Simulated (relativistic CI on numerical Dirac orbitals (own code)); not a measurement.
## One change at a time: Db IV

Base calculation: Dirac-Coulomb-Breit CI, orbitals from a KLI potential per configuration, QED by a radiative potential, valence Slater integrals scaled by 0.85, P86 correlation energy added to each configuration.

Configurations in the expansion (outside the closed core [Rn]): 5f14 6d2, 5f14 7s2, 5f14 6d 7p, 5f14 7s 7p, 5f14 6d 6f, 5f14 6d 8s, 5f14 6d 7d, 5f14 7s 8s, 5f14 6f2, 5f14 6d 8p, 5f14 7p2, 5f14 6f 7s, 5f14 6d 8d, 5f14 6d 7f, 5f14 5g2, 5f13 6d3. Levels of other configurations are missing.

Variants: (1) self-excluded LDA correlation estimate; (2) valence Slater integrals scaled by 0.75; (3) Breit term removed. Shifts of the energy above 5f14 6d2 3F_2, in cm⁻¹, for the lowest level and the first level of each name with at least 55 % of one term (blank where a level changes its place among those of its configuration and J or its character, or is not in the variant):

| Level | Base | Δ(1) | Δ(2) | Δ(3) |
| --- | --- | --- | --- | --- |
| 5f14 6d2 3F_2 | 0.0 | 0.0 | 0.0 | 0.0 |
| 5f14 6d2 3F_3 | 7635.7 | -0.4 | +94.0 | +240.2 |
| 5f14 6d2 3P_0 | 9371.5 | +48.3 | -783.3 | +2.4 |
| 5f14 6d2 3F_4 | 13300.0 | +0.2 | -211.0 | +344.6 |
| 5f14 7s2 1S_0 | 15414.8 | +156.8 | +83.1 | +12.2 |
| 5f14 6d2 3P_1 | 15801.8 | +1.8 | -836.5 | +259.3 |
| 5f14 6d2 1G_4 | 22640.5 | +0.2 | -948.3 | +433.9 |
| 5f14 6d2 1S_0 | 42469.8 | +72.0 | -2839.4 | +427.8 |
| 5f14 6d 7p 3F°_2 | 56313.7 | +833.0 | +142.8 | -290.4 |
| 5f14 7s 7p 3P°_0 | 60743.5 | +733.4 | +539.8 | -352.3 |
| 5f14 7s 7p 3P°_1 | 69564.1 | +780.2 | -386.9 | -264.5 |
| 5f14 6d 7p 3F°_3 | 70786.7 | +839.8 | -213.7 | +12.1 |
| 5f14 6d 7p 3P°_0 | 88484.8 | +833.6 | -968.9 | +45.3 |
| 5f14 7s 7p 3P°_2 | 90425.5 | +739.1 | -39.1 | -1.6 |

Correlation outside the listed configurations is missing or only estimated: errors of thousands of cm⁻¹ between configurations and terms are usual at this charge. Rates and lifetimes follow the computed energies and can be off by large factors. The fine structure of a lone outer electron comes out too small, for d and f at times inverted, and misplaced configurations move strength between like terms.

Ionisation energy from the two ground configurations alone: base 33.58 eV; self-excluded LDA correlation estimate 33.87 eV; valence Slater integrals scaled by 0.75 33.51 eV; Breit term removed 33.6 eV. The NIST ASD value (theoretical) is 33 eV.

LS names give the leading component of a level, which can be under half, so a name can repeat, a term be missing and a line seem to break the LS rules.

Time and hardware: 4 timed runs behind this took 2.4 to 2.7 s of wall time each, on one thread (processor not recorded).
